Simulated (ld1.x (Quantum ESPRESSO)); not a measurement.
## calcium (Ca): TM pseudisation with LDA (PZ), scalar-relativistic reference atom.

```json
{"Element": "Ca", "Generator": "ld1.x (Quantum ESPRESSO) 7.5", "Type": "norm-conserving Troullier–Martins (Kleinman–Bylander form)", "Functional": "LDA (PZ)", "Relativity": "scalar-relativistic", "Frozen core": "[Ne]", "Valence charge": "10", "Reference configuration": "3s2 3p6 3d0 4s2 4p0", "Partial waves": "3p (bound): rc 1.10 bohr; 3d (bound, empty): rc 3.40 bohr; 3s (bound): rc 1.90 bohr", "Local potential": "the s channel", "Core correction": "a·sin(br)/r model core inside 0.75 bohr"}
```

Occupied shells without a wave of their own: 4s. They enter only through the test configuration that unscreens the potential, and ld1.x also counts them in the model core charge.

All-electron outer shells of the reference configuration (LDA (PZ), scalar-relativistic, ld1.x):

```json
{"shell": "2s", "level (eV)": "-413.12", "outermost node (bohr)": "0.10", "outermost maximum (bohr)": "0.30"}
{"shell": "2p", "level (eV)": "-334.59", "outermost node (bohr)": "–", "outermost maximum (bohr)": "0.25"}
{"shell": "3s", "level (eV)": "-46.82", "outermost node (bohr)": "0.45", "outermost maximum (bohr)": "0.99"}
{"shell": "3p", "level (eV)": "-27.98", "outermost node (bohr)": "0.42", "outermost maximum (bohr)": "1.04"}
{"shell": "4s", "level (eV)": "-3.87", "outermost node (bohr)": "1.43", "outermost maximum (bohr)": "3.33"}
{"shell": "3d", "level (eV)": "-2.13", "outermost node (bohr)": "–", "outermost maximum (bohr)": "1.29"}
{"shell": "4p", "level (eV)": "-1.44", "outermost node (bohr)": "1.63", "outermost maximum (bohr)": "4.39"}
```

**Question.** Does the generator finish with these settings?

**Answer.** Yes, a potential is produced.

**Question.** Estimate the cutoffs (Ry, on a coarse ladder) from which the occupation-weighted sum of valence levels, in a spherical-Bessel basis at the reference potential, stays within 10 and 1 mRy of its value at 400 Ry.

**Answer.** 60 Ry and 80 Ry.

**Question.** What does a ghost test show?

**Answer.** No extra level below or beside the all-electron valence levels (p, d, s, f tested).

**Question.** Which valence shell sets the plane-wave cutoff?

**Answer.** 3p: its level needs 70 Ry to come within 1 mRy, against 30 Ry for 3s.

**Question.** Tests: 3s2 3p6 3d0 4s1 4p0; 3s2 3p6 3d0 4s0 4p0; 3s2 3p6 3d0 4s1.5 4p0; 3s2 3p6 3d0.5 4s1.5 4p0; 3s2 3p6 3d0 4s0 4p1; 3s2 3p5 3d0 4s2 4p0; 3s1 3p6 3d0 4s2 4p0. Which has the largest error in its energy relative to the reference configuration, and how large is it?

**Answer.** 3s2 3p6 3d0 4s0 4p0, with -2827 meV (all-electron minus pseudo) on +18.41 eV.

ld1.x takes every shell without a wave as core, so the model core holds the 4s electrons as well and exchange and correlation see them twice. This cancels in the reference configuration, but the file is broken for other ones, and its errors say nothing about a proper core correction.

Timing: the calculation behind this needed 1.7 s on one thread (processor not recorded).
